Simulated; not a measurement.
Neutral iridium, 77 electrons, occupied as [Xe] 4f14 5d6 6s2 7s1 (not the ground configuration). Method: scalar-relativistic Kohn-Sham, PBE, spin-polarised, spherical densities, finite nucleus; open shells are filled with parallel spins first (spin-orbit coupling, left out, can overturn this in heavy ions); Fermi nuclear charge, rms radius 5.4032 fm; computed with a radial shooting solver on a logarithmic mesh with Libxc functionals.

Normalised radial functions P(r) = r R(r), r in bohr:

| r | 5p down | 5d up | 6s down |
|---|---|---|---|
| 0.001078 | 0.0024 | 0.0000 | 0.0261 |
| 0.001771 | 0.0055 | 0.0000 | 0.0369 |
| 0.002932 | 0.0126 | 0.0001 | 0.0502 |
| 0.004853 | 0.0284 | 0.0005 | 0.0630 |
| 0.007969 | 0.0612 | 0.0018 | 0.0672 |
| 0.01319 | 0.1240 | 0.0066 | 0.0483 |
| 0.02184 | 0.2173 | 0.0227 | -0.0087 |
| 0.03586 | 0.2834 | 0.0678 | -0.0851 |
| 0.05936 | 0.1628 | 0.1651 | -0.0883 |
| 0.09825 | -0.2297 | 0.2683 | 0.0665 |
| 0.1613 | -0.3544 | 0.1601 | 0.1328 |
| 0.2671 | 0.3387 | -0.2629 | -0.1475 |
| 0.4421 | 0.4127 | -0.3359 | -0.0857 |
| 0.726 | -0.7605 | 0.3422 | 0.3293 |
| 1.202 | -1.0059 | 0.8613 | -0.0487 |
| 1.989 | -0.3230 | 0.6291 | -0.6564 |
| 3.267 | -0.0286 | 0.2084 | -0.5366 |
| 5.407 | -0.0004 | 0.0248 | -0.1447 |
| 8.951 | 0.0000 | 0.0008 | -0.0095 |
| 14.7 | 0.0000 | 0.0000 | -0.0001 |
| 24.33 | 0.0000 | 0.0000 | 0.0000 |

5p down: eigenvalue -60.576 eV, 3 radial nodes at r = 0.0751, 0.218, 0.536 bohr, <r> = 1.13 bohr, 90 % of the charge inside 1.63 bohr. 5d up: eigenvalue -14.738 eV, 2 radial nodes at r = 0.200, 0.587 bohr, <r> = 1.61 bohr, 90 % of the charge inside 2.48 bohr. 6s down: eigenvalue -9.934 eV, 5 radial nodes at r = 0.0206, 0.0824, 0.213, 0.484, 1.16 bohr, <r> = 2.72 bohr, 90 % of the charge inside 4.00 bohr.

Cost: the calculation behind this took 0.29 s on one thread (processor not recorded).
